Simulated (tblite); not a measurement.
Give a GFN2-xTB geometry of InChI=1S/C7H18N2/c1-6(2)8-9-7(3,4)5/h6,8-9H,1-5H3.

```xyz
27
C7H18N2 angstrom
C      2.857   -1.146    0.546
C      1.880   -0.445   -0.395
C      2.592    0.652   -1.197
N      0.761    0.044    0.393
N     -0.329    0.452   -0.408
C     -1.632    0.165    0.189
C     -2.687    0.611   -0.826
C     -1.846    0.904    1.519
C     -1.721   -1.345    0.411
H      3.662   -1.606   -0.020
H      3.289   -0.431    1.244
H      2.340   -1.914    1.115
H      1.456   -1.176   -1.092
H      3.411    0.229   -1.773
H      2.997    1.409   -0.526
H      1.897    1.127   -1.885
H      1.077    0.773    1.036
H     -0.279    1.438   -0.671
H     -2.659    1.690   -0.964
H     -3.680    0.333   -0.484
H     -2.499    0.136   -1.786
H     -1.737    1.980    1.381
H     -1.118    0.571    2.255
H     -2.843    0.708    1.905
H     -1.612   -1.862   -0.538
H     -0.919   -1.662    1.070
H     -2.678   -1.609    0.853
```

Orientation and origin are arbitrary. Atoms count from 1 in this order. N4 (hydrazine nitrogen) is pyramidal (angles 112.9°, 112.5° and 110.1°, sum 335.5°, 0.37 Å off the plane of its three neighbours). N5 (hydrazine nitrogen) is pyramidal (angles 113.6°, 112.8° and 109.8°, sum 336.1°, 0.36 Å off the plane of its three neighbours). Of the pairs four or more bonds apart, N4···H26 is among the closest relative to their van der Waals radii: 2.49 Å, 91 % of the sum of Bondi's values.

Bonds between heavy atoms (Å): C1–C2 1.526, C2–C3 1.534, C2–N4 1.454, N4–N5 1.413, N5–C6 1.462, C6–C7 1.530, C6–C8 1.537, C6–C9 1.528.

Structure optimised with GFN2-xTB, isolated species.

Point group: C1 (no symmetry element, even within 0.4 Å). Its GFN2-xTB frequencies are all real (lowest 37 cm⁻¹). One conformer, not necessarily the lowest (C1–C2–N4–N5 -167°, C2–N4–N5–C6 144°).

The numbers are calculated, not measured.

Wall time of the runs with 27 atoms in the input: GFN2-xTB harmonic vibrations run, 1.2 s; GFN2-xTB geometry optimisation, 1.6 s. They ran on one thread of Intel Xeon Platinum 8488C. Each time covers all that its run computed. The hosts were shared with other jobs, which can slow a run.
